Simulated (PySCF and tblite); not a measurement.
C₅HBClFN₂, numbered as in [N:1]#[C:2][c:3]1[cH:4][c:5]([Cl:6])[c:7]([F:8])[b:9][n:10]1.

Level: PBE0-D3(BJ)/pcSseg-1//GFN2-xTB, thermal terms from GFN2-xTB, symmetry numbers and mirror pairs counted. Conformers within 2.5 kcal/mol (GFN2-xTB free energy) were kept, 4 at most. GIAO shieldings: PBE0/pcSseg-1. Shifts are against TMS (¹H), TMS (¹³C), CFCl3 (¹⁹F), BF3·OEt2 (¹¹B), NH3 (¹⁵N) at the same level. (PySCF 2.14, tblite 0.8.)

(1) List the conformer-averaged shifts at 298.15 K.

Unscaled ¹⁹F and ¹⁵N shifts at such levels can be off by tens of ppm; differences between conformers or isomers are more reliable. Shifts are unscaled: against experiment ¹³C can be off by 15 ppm or more and ¹H by 0.8 ppm.

## Answers

(1) ¹H: 7.38 (H4, 1H) ppm. ¹³C: 156.1 (C5), 151.4 (C7), 138.0 (C4), 126.2 (C3), 120.2 (C2) ppm. ¹⁹F: -136.7 (F8) ppm. ¹¹B: 53.5 (B9) ppm. ¹⁵N: 316.3 (N1), 301.8 (N10) ppm.


¹⁵N shifts are against a computed isolated NH3 molecule, about 20 ppm from the liquid.

Timing: the run behind this (11 atoms in its input) took 22 s on one thread of Arm Neoverse V1. The host was shared, so the time is rough.
